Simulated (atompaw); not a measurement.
## Bi: PAW (atompaw) pseudisation with PBE, scalar-relativistic reference atom.

The input file (atompaw 4.2.0.5):

```
Bi 83
GGA-PBE scalarrelativistic loggrid 2001 logderivrange -4 5 226
6 6 5 4 0 0
6 1 2
0 0 0
c
c
c
c
c
v
c
c
c
c
v
c
c
c
c
1
2.35 2.00 1.70 1.20
y
-1.15
n
y
0.7
n
custom polynom2 7 10 vanderbiltortho besselshape
bessel
2.35
1.90
2.35
2.35
PWSCFOUT
UPFDX 0.0125d0 UPFXMIN -7.d0 UPFZMESH 83.d0
END
```

Command:

```bash
atompaw < Bi.input > Bi.log
```

Resulting log (summary file):

```
[... start of the log left out ...]
   6  1      2.0000000E+00 -8.4077077E-01

 Total energy
   Total                    :   -43060.96116464125225
   Valence                  :     -795.44432752329237

 PAW parameters:
       lmax =            1
         rc =    2.3505700047167402
        irc =         1489
   rc_shape =    2.0061095737820707
    rc_vloc =    1.7003703270356041
    rc_core =    1.2048556070196179
   Vloc: truncated form - Vps(r)=A.sin(qr)/r for r<rc
   Projector type: improved polynomial pseudization + Vanderbilt ortho.
   Bessel compensation charge shape zeroed at   2.0061E+00

 Number of basis functions     4
 No.   n  nodes  l      Energy         Cp coeff         Occ
  1    6    5    0   -0.1625067E+01 -0.4426623E+01  0.2000000E+01
  2  999    6    0   -0.1150000E+01 -0.3181482E+01  0.0000000E+00
  3    6    4    1   -0.8407708E+00  0.1201229E+03  0.2000000E+01
  4  999    5    1    0.7000000E+00  0.9743591E+01  0.0000000E+00

 Eigenvalues of overlap operator (in the basis of projectors):
    1       -1.81222244E-01
    2        2.32404150E-01
    3        3.90475185E+00
    4        2.02081532E+02

The overlap operator has at least one negative eigenvalue!
It might be not positive definite...
Program is stopping.
This probably means that your projectors are too similar
or that your PAW basis is incomplete.
Advice: try to change your input parameters (f.i. : reference energies).
```

The run stopped because the overlap operator built from these waves and projectors is not positive definite.

The run took about 13 s on one core of a shared server CPU.
